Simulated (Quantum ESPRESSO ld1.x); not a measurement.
ld1.x (Quantum ESPRESSO 7.5) input

```
 &input
    zed=80.0,
    iswitch=1,
    rel=2,
    dft='PBE',
    config='[He] 2s2',
    rel_dist='average',
    verbosity='high',
    lsmall=.true.,
    prefix='ld1',
    max_out_wfc=37,
    file_charge='ld1.rho',
 /
```

Output (excerpt):

```
     Program LD1 v.7.5 starts

     --------------------------- All-electron run ----------------------------

     dirac relativistic calculation

     atomic number is 80.00
     dft =PBE   lsd =0 sic =0 latt =0  beta=0.20 tr2=1.0E-14
     Exchange-correlation= PBE
                           (   1   4   3   4   0   0   0)
     mesh =2125 r(mesh) = 100.48147 a.u. xmin = -8.00 dx = 0.00800
     1 Ry =  13.60569312 eV, c = 137.03599908

     n l j   nl                  e(Ry)          e(Ha)          e(eV)
     Spin orbit split results
     1 0 0.5 1S 1( 2.00)   -6829.681176392   -3414.840588196 -92922.5462139
     2 0 0.5 2S 1( 2.00)   -1697.415557752    -848.707778876 -23094.5151810
     Averaged results
     1 0     1S 1( 2.00)   -6829.681176392   -3414.840588196 -92922.5462139
     2 0     2S 1( 2.00)   -1697.415557752    -848.707778876 -23094.5151810

     final scf error:  7.9E-15 reached in  16 iterations

     Etot =  -17456.195717 Ry,   -8728.097859 Ha, -237503.642022 eV

     Ekin =   21667.460695 Ry,   10833.730348 Ha,  294800.820976 eV
     Encl =  -39413.347614 Ry,  -19706.673807 Ha, -536245.912584 eV
     Eh   =     443.798637 Ry,     221.899319 Ha,    6038.188064 eV
     Exc  =    -154.107436 Ry,     -77.053718 Ha,   -2096.738479 eV
```

Run on one thread of a shared host, so times are rough (Intel(R) Xeon(R) Processor @ 2.60GHz): 0.28 s of CPU time, 1 s wall, 16 iterations on 2125 mesh points.
